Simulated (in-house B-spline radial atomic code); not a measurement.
Group 12, neutral atoms: the gap between the outer s and d levels

Computed with an all-electron radial atomic-structure program (B-spline basis): non-relativistic Hartree-Fock (point nucleus) and Dirac-Hartree-Fock (finite nucleus), averages of the listed configurations; Dirac values are occupation-weighted means over j unless j is named.

```csv
ion,configuration,ε(s) NR,ε(s) Dirac,gap NR,gap Dirac,spin-orbit splitting
Zn,[Ar] 3d10 4s2,-7.96,-8.126,-13.33,-12.59,0.44
Cd,[Kr] 4d10 5s2,-7.207,-7.658,-13.57,-11.95,0.799
Hg,[Xe] 4f14 5d10 6s2,-7.103,?,-12.33,?,?
Cn,[Rn] 5f14 6d10 7s2,-6.481,-12.28,-12.46,-1.066,3.28
```

Energies in eV; the gap is ε(d) - ε(s), and the splitting is ε(l + 1/2) - ε(l - 1/2) of that shell. These are orbital energies, not promotion energies or level intervals; in light atoms the splitting exceeds the observed fine structure.

(1) What are the Dirac values for Hg?

(2) What does the relativistic change of the gap mean for the chemistry?

## Answers

(1) ε(6s) = -8.926 eV, a gap of -7.532 eV and a 5d splitting of 2.05 eV.

(2) In Hg relativity moves the d level up against the s level by 4.8 eV: s is stabilised directly and d destabilised through screening by the contracted s and p shells, which favours s occupation and d participation in bonding.

Timing: 8 timed runs behind this needed 0.06 to 2.6 s of wall time each (median 0.76 s), on one thread (processor not recorded).
